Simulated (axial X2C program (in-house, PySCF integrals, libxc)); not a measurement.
**Worked dissociation energy of CoAt⁺: PBE0, without spin–orbit coupling**

Computed with an axial X2C code built on PySCF integrals. Spin-free means the one-electron spin-free X2C Hamiltonian. Basis: At dyall-cv3z [12s14p10d5f1g], Co dyall-cv3z [9s10p6d3f2g] (cores contracted in-house); Gaussian nuclei, density fitting, unrestricted open shells. Masses: At 209.987 u, Co 58.933 u.

Molecular state: M_S = 3/2, Λ = 3 (beyond evenly filled blocks: σα, π+α, π+β, π-α, δ+α, δ+β, δ-α).

- E(At) (2M_S = 1, M_L = 0): -22873.661708 hartree
- E(Co+) (2M_S = 2, M_L = 2): -1392.752873 hartree
- E(CoAt⁺) at Re: -24266.501054 hartree
- ωe: 258.8 cm⁻¹
- ωexe: 0.778 cm⁻¹

Problem. Work out De and D0.

Solution. De = -22873.661708 + (-1392.752873) − (-24266.501054) = 0.08647 hartree = 2.353 eV. The zero-point energy is ωe/2 − ωexe/4 = 129 cm⁻¹ = 0.016 eV, so D0 = 2.337 eV.

One determinant describes the state; a PBE0 search over occupations chose it and may have missed a lower one. Dissociation energies refer to the lowest single-determinant-based atoms at the same level and basis. The functionals have no current-density term, which raises determinants with orbital currents, atoms included. Spin–orbit coupling changes these values markedly for this molecule (Re by over 0.02 Å or De by over 0.25 eV), so the spin-free numbers are a model. Under one Hamiltonian the search converged a single determinant, so lower ones may well exist. Spin-free De lacks the spin–orbit lowering of the heavy p-block atom, a tenth of an eV or more for 4p and 5p, up to an eV for 6p and one to two eV for 7p atoms, less what an open-shell molecule gains itself.

Each atomic determinant is the lowest at this level and need not be a pure term. Totals compare only within one Hamiltonian and basis.

Timing: the calculation behind this (2 atoms in its input) needed 10 s of wall time on one thread of Arm Neoverse V1. The host was shared with other jobs, which can slow a run.
